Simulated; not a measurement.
Pd3+, 43 electrons, occupied as [Kr] 4d(3/2: 4, 5/2: 3).

Method: Dirac Kohn-Sham, relativistic LDA (MacDonald-Vosko exchange, VWN5 correlation), spin-unpolarised, spherical densities, finite nucleus; Fermi nuclear charge, rms radius 4.5318 fm; computed with a radial shooting solver on a logarithmic mesh with Libxc functionals.

Energy parts (eV):
| part | energy |
|---|---|
| total | -136964.001 |
| kinetic | 142679.417 |
| electron-nucleus | -330233.179 |
| Hartree | 54167.716 |
| exchange-correlation | -3577.954 |

Orbitals (lengths in bohr, moments of r in powers of bohr; <r^-3> diverges for s and p1/2):
\begin{tabular}{lrrr}
orbital & occ. & eigenvalue (eV) & <r^-3> \\ \hline
1s1/2 & 2 & -24058.47 & - \\
2s1/2 & 2 & -3552.261 & - \\
2p1/2 & 2 & -3303.021 & - \\
2p3/2 & 4 & -3145.018 & 3233 \\
3s1/2 & 2 & -674.2219 & - \\
3p1/2 & 2 & -575.0892 & - \\
3p3/2 & 4 & -547.5130 & 573.1 \\
3d3/2 & 4 & -370.5148 & 87.58 \\
3d5/2 & 6 & -364.9883 & 82.67 \\
4s1/2 & 2 & -125.6495 & - \\
4p1/2 & 2 & -94.5069 & - \\
4p3/2 & 4 & -89.8793 & 96.21 \\
4d3/2 & 4 & -42.1650 & 9.416 \\
4d5/2 & 3 & -41.5855 & 8.815 \\
\end{tabular}

The highest occupied level is 4d5/2 at -41.586 eV. Summed over all electrons, <r^2> = 26.30 bohr^2, which gives a Langevin (diamagnetic) susceptibility term of -20.8 x 10^-6 cm^3/mol. The electron density at the nucleus is 1.313e+05 e/bohr^3.

Time and hardware: the calculation behind this took 0.14 s (wall time) on one thread (processor not recorded).
